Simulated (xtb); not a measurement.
A geometry relaxed with GFN2-xTB in xtb, charge 0, multiplicity 3:

```xyz
5

B     -0.7435    -0.1033    -0.0353
Ge     1.1483    -0.6628     0.0929
H     -1.5890    -0.9087    -0.0429
H     -0.9233     1.0490    -0.0977
H      2.1075     0.6258     0.0828
```

Question: Write the SMILES and the bond lengths and angles.

Answer: `[BH2][GeH]`
Bonds (Å): B1–Ge2 1.977, B1–H3 1.168, B1–H4 1.168, Ge2–H5 1.606. Bond angles (°): Ge2–B1–H3 119.9, Ge2–B1–H4 115.5, H3–B1–H4 124.7, B1–Ge2–H5 110.1.
